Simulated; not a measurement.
The numbers below are computed, except where a source is named.
The platinum ion Pt42+, 36 electrons, occupied as [Ar] 3d9 4s2 4p6 4d1 (not the ground configuration). Code: a radial shooting solver on a logarithmic mesh with Libxc functionals. Model: scalar-relativistic Kohn-Sham, PBE, spin-polarised, spherical densities, finite nucleus; open shells are filled with parallel spins first (spin-orbit coupling, left out, can overturn this in heavy ions); Fermi nuclear charge, rms radius 5.427 fm.

Unscreened Slater integrals over Kohn-Sham orbitals (hartree). They are taken over the spin-up orbitals.

\begin{tabular}{lr}
integral & value \\ \hline
F0(4d,4d) & 2.3644 \\
F2(4d,4d) & 1.2044 \\
F4(4d,4d) & 0.82215 \\
F0(4d,4p) & 2.3490 \\
F2(4d,4p) & 1.2017 \\
G1(4d,4p) & 1.4847 \\
G3(4d,4p) & 0.95534 \\
F0(4d,4s) & 2.3837 \\
G2(4d,4s) & 1.1844 \\
F0(4d,3d) & 3.0222 \\
F2(4d,3d) & 0.90710 \\
F4(4d,3d) & 0.45855 \\
G0(4d,3d) & 0.28603 \\
G2(4d,3d) & 0.36822 \\
G4(4d,3d) & 0.29152 \\
F0(4p,4p) & 2.3411 \\
F2(4p,4p) & 1.2183 \\
F0(4p,4s) & 2.3743 \\
G1(4p,4s) & 1.6018 \\
F0(4p,3d) & 2.9660 \\
F2(4p,3d) & 0.85633 \\
G1(4p,3d) & 0.27626 \\
G3(4p,3d) & 0.28023 \\
F0(4s,4s) & 2.4106 \\
F0(4s,3d) & 3.0237 \\
G2(4s,3d) & 0.28609 \\
F0(3d,3d) & 5.4529 \\
F2(3d,3d) & 2.7930 \\
F4(3d,3d) & 1.8005 \\
\end{tabular}

Derived for the open shells (J is the average intra-shell exchange parameter used in DFT+U). 3d: Racah B = F2/49 - 5 F4/441 = 0.03659 hartree, C = 35 F4/441 = 0.1429 hartree, C/B = 3.91, F4/F2 = 0.645, J = (F2 + F4)/14 = 0.3281 hartree. 4d: Racah B = F2/49 - 5 F4/441 = 0.01526 hartree, C = 35 F4/441 = 0.06525 hartree, C/B = 4.28, F4/F2 = 0.683, J = (F2 + F4)/14 = 0.1448 hartree.

Cost: the run behind this took 0.19 s on one thread of Intel Xeon Platinum 8375C. The host was shared with other jobs.
